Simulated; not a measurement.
# A barrier at the coupled-cluster level

Start structure (CH$_{5}$ClOSi, singlet), relaxed at PBE0-D4/def2-TZVP:

```
9
angstrom
Si -1.3409 -0.6920 -1.2480
Cl 0.5646 -1.1903 -2.1068
H -0.4475 1.4904 -0.5036
O -0.5781 0.6722 -0.0104
C 0.5616 0.4045 0.8306
H -1.2221 -1.6635 -0.0788
H 1.4399 0.2008 0.2190
H 0.3008 -0.4793 1.4069
H 0.7216 1.2570 1.4912
```

The step: SiHCl ([SiH][Cl]) + CH₄O ([CH3][OH]) → CH₅ClOSi ([CH3][O][SiH2][Cl]); bonds formed: Si1–H3; dative contacts that become bonds: Si1–O4; bonds broken: H3–O4. Basis: def2-TZVPP and def2-QZVPP; cores frozen in the correlated methods. Extrapolation: Hartree–Fock as exp(−7.88 √X), correlation as X^−2.97. Energies below are by CCSD(T) at an estimated basis limit (MP2 extrapolated from triple and quadruple zeta, plus CCSD(T) − MP2 in triple zeta).

What are the electronic barrier and the energy of the step, from the start structure to the end structure? (To be estimated.)

The calculation gives: Barrier 28.07 kcal/mol; step energy -52.66 kcal/mol (downhill); reverse barrier, their difference, 80.74 kcal/mol. Barrier and step energy count from the start structure, the reverse barrier from the end structure.

The saddle point: One imaginary mode of 1550i cm⁻¹.
| pair | start (Å) | saddle (Å) | end (Å) |
| --- | --- | --- | --- |
| Si1–H3 | 2.47 | 1.64 | 1.48 |
| Si1–O4 | 1.99 | 1.83 | 1.63 |
| H3–O4 | 0.96 | 1.26 | 2.57 |

Zero-point energy (harmonic, PBE0-D4): ZPE is 39.91 kcal/mol at the start and 36.00 kcal/mol at the saddle, so the barrier goes from 28.07 to 24.16 kcal/mol.

First-order rate constant out of the start structure at 498 K by transition-state theory, with harmonic vibrational free energies alone and no tunnelling: ΔA‡ = 24.26 kcal/mol, so k = (kB T/h) exp(−ΔA‡/kB T) ≈ 10^2 s⁻¹ (an order of magnitude at best: rotation, the number of equivalent paths and anharmonicity are left out).

No T1 diagnostic of these runs exceeds 0.014. The restricted Hartree–Fock reference is unstable towards an unrestricted one at one or more of these structures.

Losses and insertions of silylenes and their heavier kin drive the gas-phase chemistry of silicon and germanium vapour deposition.

Labels in which every atom is bracketed show which atoms are joined, not bond orders.

For scale, one of the runs: CCSD(T)/def2-TZVPP, 216 basis functions (an equivalent command: `dft run in.yaml --threads 4`). The run took 52 s on 4 CPU threads (shared host), with 3.1 GiB of host memory at its peak.
